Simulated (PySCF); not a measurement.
Compound: RuCp(CO)2(SCN), C8H5NO2RuS (singlet state).
Bonds: Ru1–C2, Ru1–C3, Ru1–C4, Ru1–C5, Ru1–C6, Ru1–C12, Ru1–C14, Ru1–S16, C2–C3, C2–C6, C3–C4, C4–C5, C5–C6, C12–O13, C14–O15, S16–C17, C17–N18. Hydrogens: H7 on C2; H8 on C3; H9 on C4; H10 on C5; H11 on C6.

Computed by this run: PySCF 2.14.0, PBE0-D3(BJ)/def2-SVP geometry optimisation, gas phase, def2 core potentials past Kr; density fitting, grid level 1; the optimiser is geomeTRIC in internal coordinates, started from a GFN2-xTB structure with every atom displaced at random (about 0.03 Å).

Step 0: E = -27346.5397 eV
```
atom  x, y, z in Å  |  force x, y, z in eV/Å
Ru1     0.0024    0.2900   -0.6028   -2.830   2.691   0.007
C2      0.7785   -0.6009    1.2382    0.771  -0.255   0.563
C3     -0.6241   -0.9528    1.1488    4.928   0.668   0.426
C4     -1.2502    0.2483    1.1986   -9.657  -1.295   1.067
C5     -0.4717    1.3175    1.3461    2.960   3.812   1.060
C6      0.8556    0.8497    1.3628    0.186  -1.618   0.097
H7      1.6497   -1.2813    1.3662   -0.719   0.335  -0.350
H8     -0.9019   -1.9414    1.1666   -1.363  -2.362  -0.308
H9     -2.4290    0.2919    1.3976    2.542   0.045  -1.001
H10    -0.7576    2.3536    1.6151   -0.041  -0.558  -0.628
H11     1.7307    1.3949    1.6354    0.772   0.554  -0.145
C12     1.4560    0.3409   -1.6961   -5.254  -0.442   4.149
O13     2.2939    0.3425   -2.3886    6.555   0.171  -5.171
C14    -0.8552    1.7046   -1.6469    2.643  -4.195   2.588
O15    -1.2872    2.5098   -2.2732   -1.840   3.171  -2.187
S16    -1.1262   -1.3063   -2.0158    0.123   0.454  -0.081
C17     0.0614   -2.3798   -1.5654   -1.618   0.567  -0.841
N18     0.8187   -3.1640   -1.2086    1.842  -1.741   0.754
```

Question: Estimate the geometry and energy of step 1. (The exact step hangs on the optimiser's Hessian estimate; all steps are aligned on step 0, rigid shifts and turns removed.)

Answer: E = -27347.7967 eV, largest force 3.569 eV/Å
```
atom  x, y, z in Å  |  force x, y, z in eV/Å
Ru1    -0.0004    0.3205   -0.5799   -1.514   1.561  -0.460
C2      0.7956   -0.5581    1.2686   -0.093   0.233   0.464
C3     -0.5947   -0.9361    1.1759    2.719   0.197   0.549
C4     -1.3194    0.2632    1.2234   -3.456  -0.708   0.541
C5     -0.4830    1.3691    1.3635    1.521   0.599   0.489
C6      0.8570    0.8909    1.3828   -0.093  -0.934   0.241
H7      1.6600   -1.2167    1.3857   -0.201  -0.066  -0.239
H8     -0.8666   -1.9792    1.1843   -0.647  -0.236  -0.332
H9     -2.4261    0.2888    1.3744    0.812   0.096  -0.603
H10    -0.7690    2.3961    1.6001   -0.127  -0.039  -0.455
H11     1.7473    1.4553    1.6409    0.138   0.187  -0.299
C12     1.5097    0.3855   -1.6783   -1.238  -0.406   0.768
O13     2.4073    0.4155   -2.3640    1.317   0.146  -0.867
C14    -0.8473    1.6744   -1.6207    1.091  -1.372   0.566
O15    -1.3190    2.4925   -2.2455   -0.611   0.875  -0.452
S16    -1.1147   -1.3118   -1.9974    0.508   0.168   0.145
C17    -0.0058   -2.5286   -1.6556   -0.298  -0.232  -0.070
N18     0.7127   -3.4042   -1.3805    0.171  -0.067   0.014
```

The energy changes by -1.2570 eV. The first-order estimate −F·Δx gives -1.9251 eV and the mean of the old and new forces, exact on a quadratic surface, -1.2547 eV. The step makes an angle of 77° with the force vector and moves no atom by more than 0.314 Å.

The cost below is that of the whole optimisation. On one thread of an Intel Xeon at 2.50 GHz, shared host with 64 logical CPUs at a one-minute load of 64, this took 38 min wall, 34 min CPU and 1.3 GiB of memory at its peak.
